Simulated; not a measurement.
Gas-phase electronic energies from the program, PBE0-D4/def2-TZVP geometries. CCSD(T)/CBS adds triple-zeta CCSD(T) − MP2 to the extrapolated MP2 energy (def2 sets, frozen cores). DFT in def2-TZVPP. HSE06 is defined as in plane-wave codes. Open shells (•) are unrestricted, without spin–orbit coupling. For Ge outer-core shells are correlated without core-valence functions, which leaves a few kJ/mol of doubt a bond. Scalar relativity is left out up to krypton.

Consider the homolysis of the C–Ge bond: `[F][GeH2][C](F)(F)F` → `F[C](F)F`• + `[F][GeH2]`•.

`[F][GeH2][C](F)(F)F`:

```xyz
8

F     0.471   -0.895    1.930
Ge   -0.301    0.277    0.914
C     0.252   -0.207   -0.953
F     1.578   -0.148   -1.122
F    -0.302    0.650   -1.831
F    -0.143   -1.438   -1.297
H     0.256    1.653    1.285
H    -1.812    0.108    1.073
```

`F[C](F)F`•:

Cartesian coordinates in Å:
```
F 0.954 0.256 0.775
C 0.120 0.140 -0.231
F -1.029 0.720 0.029
F -0.045 -1.116 -0.574
```

`[F][GeH2]`•:

```xyz
4

F     0.719   -0.758    1.158
Ge   -0.426    0.023    0.099
H     0.056    1.491   -0.019
H    -0.348   -0.755   -1.238
```

CCSD(T)/CBS gives +340.1 kJ/mol.

Q: Another level gave +300.7 kJ/mol. Which?
A. r2SCANh-D4/def2-TZVPP
B. LDA (SPW92)/def2-TZVPP
C. HSE06/def2-TZVPP
D. r2SCAN0/def2-TZVPP

A: A. r2SCANh-D4 300.7, r2SCAN0 296.7, LDA (SPW92) 359.9, HSE06 304.9 kJ/mol.

Largest T1 diagnostic among the species: 0.014.

From BLYP to BHLYP (50 % exact exchange), in def2-TZVPP and without D4, ΔE moves by +13.1 kJ/mol. Leaving LDA and LC-ωPBE aside and taking each functional with its dispersion term where it has one, the values, not all of them listed here, spread over 32.6 kJ/mol, from r2SCAN0-D4 to ωB97X-V. LDA lies +56.9 kJ/mol from PBE without D4, its usual overbinding.

CCSD(T)/CBS has its own doubt, a few kJ/mol and more with outer-core shells, so smaller differences from it don't rank the levels.

Wall-clock times of runs on species here (4 to 8 atoms): PBE0-D4/def2-TZVPP single point (3 runs), 1.4 to 2.8 s each; r2SCANh-D4/def2-TZVPP single point (3 runs), 3.3 to 4.7 s each; r2SCAN0-D4/def2-TZVPP single point (3 runs), 3.4 to 4.7 s each; PBE0-D4/def2-TZVP relaxation (3 runs), 9.1 to 29 s each; CCSD(T)/def2-TZVPP single point (3 runs), 8.5 s to 4.4 min each; PBE0-D4/def2-TZVP vibrational analysis (3 runs), 15 s to 2.3 min each. They ran on 2 to 4 threads of Arm Neoverse V1 (where recorded). Some hosts were shared, so the times are rough. The program was a development build.
